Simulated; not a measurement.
Gas-phase electronic energies from the program, PBE0-D4/def2-TZVP geometries. CBS: MP2 limit from def2 TZ/QZ plus the TZ coupled-cluster correction, frozen cores. This one scheme is used for every species. Functionals use def2-TZVPP. def2 core potentials past Kr. For Sn outer-core shells are correlated without core-valence functions, which leaves a few kJ/mol of doubt a bond. One conformer a species, not always the lowest.

Reaction (ligand exchange at the Sn–N bond): `[SiH3][NH][SnH3]` + `C#CN` → `C#C[NH][SnH3]` + `N[SiH3]`

`[SiH3][NH][SnH3]`:

Z-matrix (Å, degrees):
```
Si
N 1 1.713
H 1 1.489 2 106.5
H 1 1.491 2 112.5 3 119.4
H 1 1.492 2 113.9 3 -119.0
Sn 2 2.025 1 126.8 3 11.2
H 2 1.009 1 118.2 3 -177.9
H 6 1.704 2 107.5 1 -52.1
H 6 1.705 2 105.7 1 -172.3
H 6 1.709 2 109.8 1 67.9
```

`C#CN`:

```xyz
6

C    -0.737    0.613   -1.081
C    -0.175    0.122   -0.140
N     0.403   -0.407    0.952
H    -1.231    1.046   -1.917
H     0.476   -1.413    0.950
H     1.264    0.038    1.236
```

`C#C[NH][SnH3]`:

```xyz
9

C     0.083    0.983    2.219
C    -0.221    0.205    1.349
N    -0.488   -0.639    0.353
Sn    0.275   -0.309   -1.515
H     0.345    1.650    3.003
H    -1.352   -1.151    0.446
H     1.963   -0.426   -1.355
H    -0.401   -1.554   -2.460
H    -0.204    1.241   -2.039
```

`N[SiH3]`:

Z-matrix (Å, degrees):
```
Si
N 1 1.720
H 1 1.486 2 107.9
H 1 1.494 2 116.0 3 -120.3
H 1 1.486 2 107.9 3 119.4
H 2 1.007 1 119.6 3 -168.6
H 2 1.007 1 119.6 3 49.2
```

```csv
level,ΔE (kcal/mol)
BHLYP,-1.0
RPA@PBE/def2-TZVPP,-0.2
```

(1) What does CCSD(T)/CBS give? (Estimate.)

Largest T1 diagnostic among the species: 0.014.

Results:

(1) The program gave: -0.2 kcal/mol. The listed levels differ from it by -0.8, 0.0 kcal/mol.

Leaving LDA and LC-ωPBE aside and taking each functional with its dispersion term where it has one, the values, not all of them listed here, spread over 0.9 kcal/mol, from BLYP-D4 to BHLYP-D4. From BLYP to BHLYP (50 % exact exchange), in def2-TZVPP and without D4, ΔE moves by +0.8 kcal/mol.

CCSD(T)/CBS has its own doubt, a few kJ/mol and more with outer-core shells, so smaller differences from it don't rank the levels.

Wall times of runs on species here (6 to 10 atoms): BLYP-D4/def2-TZVPP single point (4 runs), 0.5 to 3.7 s each; PBE0-D4/def2-TZVPP single point (4 runs), 0.6 to 4.9 s each; BHLYP-D4/def2-TZVPP single point (4 runs), 0.65 to 4.9 s each; PBE0-D4/def2-TZVP relaxation (4 runs), 4 s to 1.9 min each; CCSD(T)/def2-TZVPP single point (4 runs), 3.3 s to 3.2 min each; PBE0-D4/def2-TZVP vibrational analysis (4 runs), 15 s to 3.2 min each. They ran on 2 to 4 threads of Arm Neoverse V1 or Arm Neoverse V2 (where recorded). Some hosts were shared with other jobs. The program was a development build.
